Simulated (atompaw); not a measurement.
# Pseudopotential generation for Ge: PAW (atompaw), PBE, scalar-relativistic.

```
Element                 : Ge (Z = 32)
Generator               : atompaw 4.2.0.5
Type                    : PAW
Functional              : PBE
Relativity              : scalar-relativistic
Frozen core             : [Ar]
Valence charge          : 14
Reference configuration : 3d10 4s2 4p1.5 (charge +0.5)
Partial waves           : 4s (bound): rc 2.05 bohr; 4s channel at 1.5 Ry: rc 1.45 bohr; 4p (bound): rc 2.05 bohr; 4p channel at -0.2 Ry: rc 2.05 bohr; 3d (bound): rc 1.35 bohr; 3d channel at -1.5 Ry: rc 1.35 bohr
Local potential         : bessel scheme, radius 1.70 bohr
Core correction         : smooth core density matched at 1.20 bohr
Augmentation charge     : besselshape compensation charge, radius 1.75 bohr; PAW radius 2.05 bohr; waves and projectors: custom polynom2 7 10 vanderbiltortho
```

All-electron outer shells of the reference configuration (PBE, scalar-relativistic, ld1.x):

```json
{"shell": "3p", "level (eV)": "-119.86", "outermost node (bohr)": "0.23", "outermost maximum (bohr)": "0.54"}
{"shell": "3d", "level (eV)": "-33.54", "outermost node (bohr)": "–", "outermost maximum (bohr)": "0.50"}
{"shell": "4s", "level (eV)": "-15.60", "outermost node (bohr)": "0.77", "outermost maximum (bohr)": "1.73"}
{"shell": "4p", "level (eV)": "-7.38", "outermost node (bohr)": "0.82", "outermost maximum (bohr)": "2.14"}
```

What the tests gave:

| Property | Result |
| --- | --- |
| Cutoffs needed | over 300 Ry and over 300 Ry (the cutoffs (Ry, on a coarse ladder) from which the occupation-weighted sum of valence levels, in a spherical-Bessel basis at the reference potential, stays within 10 and 1 mRy of its value at 400 Ry) |
| Ghost test | no extra level below or beside the all-electron valence levels (s, p, d, f tested) (spherical-Bessel basis up to 400 Ry, 20 bohr box) |
| Lowest eigenvalue of the overlap operator | 0.42 (p channel) |
| Overlap eigenvalues printed by atompaw (projector basis) | 0.00266, 0.846, 5.68, 5.93e+03, 8.23e+04, 1.82e+05 |
| Share of each valence orbital outside the PAW sphere | 4s 46 %, 4p 70 %, 3d 1 % |

Generation and tests took about 3.4 s on one core of a shared server CPU.
